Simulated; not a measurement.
C2H9NSi2 can be A, `C=N[SiH](C)[SiH3]`, or B, `CC1[SiH2]N1[SiH3]`.

Computed with an electronic-structure code on PBE0-D4/def2-TZVP structures; ΔE is electronic, products minus reactants. CBS: MP2 limit from def2 TZ/QZ plus the TZ coupled-cluster correction, frozen cores. DFT in def2-TZVPP. B3LYP here is the variant with VWN-RPA as its local correlation; programs differ in this. Each species was taken in one conformer, which may not be the lowest.

(1) Which is lower in electronic energy at CCSD(T)/CBS, and by how much? (An estimate is asked.)

(2) Give E(B) − E(A) in kcal/mol with CCSD(T)/def2-TZVPP, B3LYP, ωB97M-V, CCSD/def2-TZVPP, HF/def2-TZVPP, B3LYP-D4, PBE-D4. (Best estimate.)

Largest T1 diagnostic: 0.013.

Answers

(1) Computed: A, by 4.2 kcal/mol.

(2) Computed: CCSD(T)/def2-TZVPP 5.1, B3LYP 7.1, ωB97M-V 3.3, CCSD/def2-TZVPP 4.9, HF/def2-TZVPP 7.5, B3LYP-D4 6.6, PBE-D4 6.4. None reverses the order clearly.

From PBE to PBE0 (25 % exact exchange), in def2-TZVPP and without D4, E(B) − E(A) moves by −2.2 kcal/mol. In def2-TZVPP, CCSD(T) changes the Hartree–Fock value by −2.3 kcal/mol (the triples alone add +0.2 kcal/mol) and MP2 changes it by −6.6 kcal/mol.

Wall times of runs on species here (14 atoms): PBE-D4/def2-TZVPP single point (2 runs), 3.2 to 5.5 s each; CCSD(T)/def2-TZVPP single point (2 runs), 11 to 22 min each. They ran on 4 threads of Arm Neoverse N1 or Arm Neoverse V2. The hosts were shared with other jobs. The program was a development build.
